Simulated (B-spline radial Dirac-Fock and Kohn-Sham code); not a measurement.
**X-ray lines that fill the M4 vacancy in Cm⁵⁺**

System: curium as Cm⁵⁺, [Rn] 5f5.

These are calculated numbers from a radial finite-basis atomic code; the model is independent-particle rates on relativistic LDA orbitals of the hole state (multipoles up to L = 3, Coulomb Auger matrix elements, transition energies from Dirac-Fock).

```
       line  multipole  energy (eV)  rate (s⁻¹)  share (%)
Mζ2 (M4-N2)         E1       2718.3    1.44e+13       3.95
      M4-N3         E1       3013.8    1.19e+12      0.326
 Mβ (M4-N6)         E1       3739.1    3.29e+14       90.6
      M4-O2         E1       3914.1    3.46e+12      0.951
      M4-O3         E1       3987.0    2.90e+11     0.0796
      M4-P2         E1       4206.0    7.00e+11      0.192
      M4-O6         E1       4230.8    1.41e+13       3.87
```

The listed lines hold 99.9 % of the radiative rate. The radiative width is 0.239 eV in the length form and 0.241 eV in the velocity form; the two differ because the transition energies are not eigenvalue differences of the potential that gave the orbitals.
